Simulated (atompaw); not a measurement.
**Plane-wave convergence, PAW (atompaw) potential for iron (Fe)**

atompaw 4.2.0.5 input, output lines left out:

```
Fe 26
GGA-PBE loggrid 1500 logderivrange -6 5 276
4 4 3 0 0 0
4 1 0
3 2 6
0 0 0
c
c
c
v
c
v
v
v
2
2.40 2.15 1.65 2.40
y
1.7
n
n
y
-0.2
n
custom rrkj vanderbiltortho sinc
3 0 troulliermartins
2.40
2.40
1.25
2.40
1.55
1.55
```

The pseudo-atom Hamiltonian at the reference potential is diagonalised in spherical Bessel functions j_l(qr) that vanish at 20 bohr, with q² up to the cutoff. All-electron valence levels (Ry): 4s -0.3823, 3p -4.3828, 4p -0.0994, 3d -0.5715.

How do the lowest levels (Ry) of each channel move with the cutoff, and are there ghosts?

```csv
cutoff (Ry),s #1,s #2,s #3,p #1,p #2,d #1,f #1,f #2,Σ f·Δε (mRy)
8,-0.3822,0.0032,0.1031,-0.0993,0.0467,0.0553,0.1104,0.2336,29462.3
12,-0.3823,0.0032,0.1031,-0.0994,0.0467,0.0528,0.1104,0.2336,29446.6
18,-0.8712,-0.3823,0.0032,-2.8591,-0.0993,-0.1031,0.1104,0.2336,11953.1
25,-1.7341,-0.3823,0.0032,-4.0129,-0.0993,-0.4063,0.1104,0.2336,3211.0
35,-2.0899,-0.3823,0.0032,-4.3345,-0.0993,-0.5592,0.1104,0.2336,363.8
40,-2.1253,-0.3823,0.0032,-4.3618,-0.0993,-0.5695,0.1104,0.2336,138.5
50,-2.1373,-0.3823,0.0032,-4.3810,-0.0993,-0.5708,0.1104,0.2336,15.4
60,-2.1375,-0.3823,0.0032,-4.3819,-0.0993,-0.5711,0.1104,0.2336,8.5
80,-2.1390,-0.3823,0.0032,-4.3825,-0.0993,-0.5715,0.1104,0.2336,2.7
100,-2.1396,-0.3823,0.0032,-4.3828,-0.0993,-0.5715,0.1104,0.2336,0.8
120,-2.1397,-0.3823,0.0032,-4.3828,-0.0993,-0.5715,0.1104,0.2336,0.6
400,-2.1397,-0.3823,0.0032,-4.3829,-0.0993,-0.5715,0.1104,0.2336,0.0
```

Result: ghost state, extra bound levels that the all-electron valence spectrum of the same l lacks: s at -29.1 eV (a true bound ghost makes a file unfit for plane-wave use); 10 mRy is reached at 60 Ry and 1 mRy at 100 Ry.

The atompaw run behind this took 0.91 s of wall time on one thread (processor not recorded).
